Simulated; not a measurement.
Isolated molecules relaxed with PBE0-D4/def2-TZVP; ΔE leaves out vibrations. CBS: MP2 limit from def2 TZ/QZ plus the TZ coupled-cluster correction, frozen cores. This one scheme is used for every species. Each species was taken in one conformer, which may not be the lowest.

`[CH3][AlH2]` + `BN[SiH2]F` → `BN(C)[SiH2]F` + `[AlH3]`  (substitution at a C–Al bond)

```csv
species,CCSD(T)/def2-TZVPP energy (Eh)
`[CH3][AlH2]`,-283.01700
`BN[SiH2]F`,-471.38087
`BN(C)[SiH2]F`,-510.60830
`[AlH3]`,-243.76074
```

Task: Work out ΔE.

Result: ΔE = (-510.60830) + (-243.76074) − (-283.01700) − (-471.38087) = 0.02883 Eh = +75.7 kJ/mol. CCSD(T)/CBS gives +78.6 kJ/mol.

Largest T1 diagnostic among the species: 0.012.

The D4 term adds −6.3 kJ/mol with B3LYP and −3.5 kJ/mol with PBE0; it sums over pairs of atoms, weighted by their polarisabilities, and B3LYP, whose exchange is more repulsive, gets the larger term.

B3LYP here is the variant with VWN-RPA as its local correlation; programs differ in this.

Wall-clock times of runs on species here: PBE0-D4/def2-TZVP vibrational analysis (3 runs), 6 to 92 s each. They ran on 2 threads of Arm Neoverse V2 (where recorded). Some shared hosts; development build.
